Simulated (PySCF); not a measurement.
# U⁷²⁺: ionisation energy

U⁷²⁺ [Ar] 3d2 [3d3/2^2, M_J = 2] → U⁷³⁺ [Ar] 3d1 [3d3/2^1, M_J = 3/2], as a difference of total energies. Calculation: PySCF 2.14, in an uncontracted even-tempered set (15 s from 27 bohr⁻², ratio 2.8; 13 p from 35 bohr⁻², ratio 2.8; 8 d from 35 bohr⁻², ratio 2.8; 3 f from 110 bohr⁻², ratio 3); the two-component X2C-1e Hamiltonian. Correlated levels: [Ne] frozen; the 72 highest virtual spinors dropped. "Screened" scales the spin-orbit matrix elements by Boettger's factors to mimic the two-electron term; Breit and QED terms are absent.

```csv
method,ionisation energy (eV)
GHF (spin-free),8911.4
GMP2 (spin-free),8910.9
GHF (screened spin-orbit),9030.5
GMP2 (screened spin-orbit),9030.3
```

Breit and QED terms and the two-electron picture change are absent.

The spin-free rows relax to the high-spin LS determinant and lack the spin-orbit shift.

The labels give the starting determinants; with spin-orbit coupling the two ends relaxed to ⟨J²⟩ = 6.00, ⟨L²⟩ = 10.11, ⟨S²⟩ = 1.62 and ⟨J²⟩ = 3.75, ⟨L²⟩ = 6.16, ⟨S²⟩ = 0.91.

For comparison: 9030 ± 70 eV (theoretical estimate listed by NIST; NIST Atomic Spectra Database, ionization energies).
